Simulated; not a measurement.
Values are calculated unless marked as measured or tabulated.
Fm II, configuration [Rn] 5f12 7s1.

Code: a radial shooting solver on a logarithmic mesh with Libxc functionals. Model: Dirac Kohn-Sham, PBE, spin-unpolarised, spherical densities, finite nucleus; open shells fill j = l - 1/2 first; Fermi nuclear charge, rms radius 5.89 fm (estimated from 0.836 A^(1/3) + 0.57 fm).

Energy parts (hartree):
total: -34880.9701
kinetic: 44890.7696
electron-nucleus: -92047.6312
Hartree: 12836.6561
exchange-correlation: -560.7645

Orbitals (lengths in bohr, moments of r in powers of bohr; <r^-3> diverges for s and p1/2):
orbital,occ.,eigenvalue (hartree),<r^-3>
1s1/2,2,-5223.672,-
2s1/2,2,-1008.109,-
2p1/2,2,-976.5077,-
2p3/2,4,-761.6647,48060
3s1/2,2,-261.1839,-
3p1/2,2,-246.3734,-
3p3/2,4,-195.8003,12370
3d3/2,4,-172.4468,2221
3d5/2,6,-162.7286,1620
4s1/2,2,-69.76691,-
4p1/2,2,-62.84519,-
4p3/2,4,-49.11726,3419
4d3/2,4,-38.17621,586.6
4d5/2,6,-35.73863,414.9
4f5/2,6,-21.32119,107.6
4f7/2,8,-20.64421,99.50
5s1/2,2,-16.16621,-
5p1/2,2,-13.30057,-
5p3/2,4,-9.74872,878.6
5d3/2,4,-5.55065,129.2
5d5/2,6,-5.02567,89.48
5f5/2,6,-0.46491,12.11
5f7/2,6,-0.39304,10.72
6s1/2,2,-2.43274,-
6p1/2,2,-1.58404,-
6p3/2,4,-1.04734,120.9
7s1/2,1,-0.35119,-

The highest occupied level is 7s1/2 at -9.556 eV. The electron density at the nucleus is 1.218e+07 e/bohr^3. Summed over all electrons, <r^2> = 67.28 bohr^2, which gives a Langevin (diamagnetic) susceptibility term of -53.3 x 10^-6 cm^3/mol.

The calculation behind this took 0.19 s (wall time) on one thread (processor not recorded).
